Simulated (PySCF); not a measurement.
**Computed structure and properties of [Hg(Cp)(CH3)2]−**

System: [Hg(Cp)(CH3)2]− (singlet); start: template (Cs). Method: PySCF 2.14.0, RKS PBE0, Hg def2-SVP with ECP60, C def2-SVP, H def2-SVP; non-relativistic Hamiltonian with scalar-relativistic core potentials where named; density fitting; no spin-orbit coupling.

Input of the relaxation:

```python
mol = gto.M(atom='''
Hg     0.00000     0.00000    -0.25338
C      0.00000     1.21000     1.56002
C     -1.15080     0.37390     1.56002
C     -0.71120    -0.97890     1.56002
C      0.71120    -0.97890     1.56002
C      1.15080     0.37390     1.56002
H      0.00000     2.30000     1.61002
H     -2.18740     0.71070     1.61002
H     -1.35190    -1.86070     1.61002
H      1.35190    -1.86070     1.61002
H      2.18740     0.71070     1.61002
C      1.54440     0.00000    -1.63328
H      1.47290     0.89000    -2.25848
H      2.50000     0.00000    -1.10898
H      1.47290    -0.89000    -2.25848
C     -1.54440     0.00000    -1.63328
H     -1.47290    -0.89000    -2.25848
H     -2.50000     0.00000    -1.10898
H     -1.47290     0.89000    -2.25848''',
    basis={'Hg': 'def2-SVP', 'C': 'def2-SVP', 'H': 'def2-SVP'},
    ecp={'Hg': 'def2-SVP'},
    charge=-1, spin=0)
mf = dft.RKS(mol, xc='PBE0')
mf.grids.atom_grid = (50, 194)
mf = mf.density_fit()  # fitting sets: Hg def2-universal-JKFIT, C def2-universal-JKFIT, H def2-universal-JKFIT
mf.conv_tol = 1e-08; mf.max_cycle = 55
mf.kernel(dm0)  # dm0: converged density of the start geometry
# quasi-Newton relaxation in Cartesian coordinates to a largest gradient under 0.00045 Eh/bohr, steps kept in the point group
```

Run from Python with OMP_NUM_THREADS=4; the lines above give its settings. Where DIIS fails, smearing, a level shift and second-order steps follow.
It took 12 min on 4 threads of Intel(R) Xeon(R) Processor @ 2.50GHz (Skylake/Cascade Lake) (shared host), from the converged density of the start.

Course of the relaxation:

```
step  energy above end (eV)  largest force component within the symmetry (eV/Å)
   0                 5.9454                                               9.239
   1                 3.7799                                               6.027
   2                 2.3872                                               3.312
   3                 1.6222                                               1.930
   4                 1.1323                                               1.258
   5                 0.7993                                               0.942
   6                 0.5841                                               0.782
   7                 0.4448                                               0.667
  18                 0.0103                                               0.169
  19                 0.0043                                               0.144
  20                 0.0009                                               0.050
  21                 0.0002                                               0.018
  22                 0.0000                                               0.018
  23                 0.0000                                               0.018
```
(The steps between are left out.)

Relaxed geometry (Cs):

```xyz
19

Hg    0.0000    0.0056   -1.5599
C     0.0000    1.2040    1.6341
C    -1.1438    0.3721    1.6480
C    -0.7083   -0.9701    1.6415
C     0.7083   -0.9701    1.6415
C     1.1438    0.3721    1.6480
H     0.0000    2.2979    1.6530
H    -2.1837    0.7114    1.6605
H    -1.3513   -1.8552    1.6519
H     1.3513   -1.8552    1.6519
H     2.1837    0.7114    1.6605
C     2.1130   -0.0017   -1.7171
H     2.4795    0.8934   -2.2474
H     2.5239   -0.0124   -0.6986
H     2.4696   -0.8914   -2.2632
C    -2.1130   -0.0017   -1.7171
H    -2.4696   -0.8914   -2.2632
H    -2.5239   -0.0124   -0.6986
H    -2.4795    0.8934   -2.2474
```

```json
{"contact": "Hg1–C2 (Cp)", "Å": "3.411"}
{"contact": "Hg1–C12 (CH3)", "Å": "2.119"}
{"contact": "Hg1–C16 (CH3)", "Å": "2.119"}
```

Some metal–ligand contacts ended over 25 % longer than in the template from which the work began, so those ligands are loosely bound or lost.

On the finer grid (75, 302):

```json
{
 "HOMO": "-0.38 eV",
 "LUMO": "4.40 eV",
 "Dipole about the centre of mass": "8.21 D",
 "Set of Mulliken populations of Hg1 outside the core potential": "s 3.30, p 6.40, d 9.90, f 0.01",
 "D3(BJ) dispersion energy (not in the energies)": "-0.483 eV"
}
```

```tsv
atom	Mulliken (e)	Löwdin (e)	spin (e)
Hg1	0.40	0.37	0.00
C2	-0.10	-0.15	0.00
C3	-0.09	-0.15	0.00
C4	-0.10	-0.15	0.00
C5	-0.10	-0.15	0.00
C6	-0.09	-0.15	0.00
H7	-0.07	-0.01	0.00
H8	-0.06	-0.01	0.00
H9	-0.07	-0.01	0.00
H10	-0.07	-0.01	0.00
H11	-0.06	-0.01	0.00
C12	-0.40	-0.34	0.00
H13	0.02	0.02	0.00
H14	0.06	0.03	0.00
H15	0.02	0.02	0.00
C16	-0.40	-0.34	0.00
H17	0.02	0.02	0.00
H18	0.06	0.03	0.00
H19	0.02	0.02	0.00
```

No frequency check is given here. The steps kept the symmetry Cs of the start, so a lower state may lie off it.

Taking off one Cp (charge -1, singlet; the rest: singlet) in vacuum, both parts rigid, costs 0.60 eV; the small basis without counterpoise inflates it.

Rigid scan of Cp along the line from its metal, all other atoms held (where the atom bridges, its other bond changes as well):

(distance to the ring centre (Å), energy (eV)): (2.91, 0.103), (3.01, 0.040), (3.11, 0.009), (3.21, 0.000), (3.31, 0.007), (3.41, 0.025), (3.61, 0.077), (3.91, 0.165), (4.31, 0.273), (4.81, 0.379)

Taking off one CH3 (charge -1, singlet; the rest: singlet) in vacuum, both parts rigid, costs 5.89 eV; the small basis without counterpoise inflates it.

Rigid scan of CH3 along the line from its metal, all other atoms held (where the atom bridges, its other bond changes as well):

(distance to C12 (Å), energy (eV)): (1.82, 0.974), (1.92, 0.367), (2.02, 0.078), (2.12, 0.000), (2.22, 0.059), (2.32, 0.204), (2.52, 0.628), (2.82, 1.349), (3.22, 2.204), (3.72, 2.978)

One start shape was tried, so this needn't be the lowest isomer.
